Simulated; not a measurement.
A nudged elastic band was laid between two geometries of CH5BO + FH (10 atoms, charge 0, multiplicity 1).

The calculation used RKS PBE-D4/6-31G* in the program.

| Item | Value |
| --- | --- |
| movable images | 9 |
| climbing image | yes |
| spring | 5.0 eV/Å² |
| optimiser | quadratic models (default) |
| start path | through a guess of the saddle point |
| force threshold | 0.03 eV/Å |
| iteration limit | 24 |
| end points | relaxed |

First end point:

```xyz
10
Properties=species:S:1:pos:R:3
B -0.060 -0.083 -0.020
O 0.043 -0.353 1.340
H -0.837 -0.579 1.708
H 0.994 0.168 -0.545
C -1.420 -0.151 -0.798
H -2.280 -0.523 -0.210
H -1.670 0.869 -1.149
H -1.329 -0.767 -1.711
F 0.040 2.303 1.264
H 0.259 1.439 1.608
```

Last end point:

```xyz
10
Properties=species:S:1:pos:R:3
B 0.004 0.452 -0.117
O -0.170 -0.060 1.625
H -1.113 0.134 1.821
H 1.046 -0.116 -0.379
C -1.362 -0.054 -0.759
H -1.491 -1.148 -0.674
H -2.261 0.437 -0.335
H -1.369 0.180 -1.840
F 0.131 1.822 0.092
H 0.324 0.676 2.052
```

What changes between the two ends?

Bonds broken: F9–H10. Bonds formed: B1–F9, O2–H10. CH5BO + FH becomes CH6BFO.

What energy profile does the band end with?

It converged. The highest image is number 4 of 0 to 10, 0.262 eV above the first end and 0.667 eV above the last; the last end lies 0.405 eV below the first. The profile has 2 maxima (images 2, 4) with wells between them (image 3): this band takes more than one step, which may be the mechanism or a detour left from its start path. A vibrational analysis at the climbing image gives one clearly imaginary mode, 583i cm⁻¹: a first-order saddle point. The orbitals stay closed-shell, which can raise the energy where a bond breaks towards radicals; this wasn't checked here.

```csv
image,path coordinate (Å),energy (eV),F9–H10 (Å),B1–F9 (Å),O2–H10 (Å)
0,0.00,0.000,0.96,2.71,1.82
1,0.90,0.019,0.96,2.71,1.82
2,1.81,0.029,0.96,2.69,1.82
3,2.71,0.008,0.96,2.57,1.81
4,3.62,0.262,1.11,1.73,1.34
5,3.86,0.085,1.32,1.58,1.13
6,4.10,-0.217,1.59,1.46,1.02
7,4.34,-0.355,1.87,1.41,0.99
8,4.58,-0.393,2.10,1.40,0.99
9,4.82,-0.402,2.21,1.39,0.98
10,5.06,-0.405,2.28,1.39,0.98
```

What is the geometry of the highest image?


```xyz
10
Properties=species:S:1:pos:R:3
B -0.025 0.093 0.098
O -0.123 -0.029 1.607
H -1.070 -0.075 1.859
H 1.022 -0.345 -0.303
C -1.374 -0.047 -0.710
H -1.649 -1.115 -0.801
H -2.229 0.478 -0.241
H -1.277 0.339 -1.739
F 0.301 1.768 0.374
H 0.163 1.254 1.343
```

Time of the run: 13 min on 1 thread of AMD EPYC 7571 (shared host), peak memory 0.14 GiB.
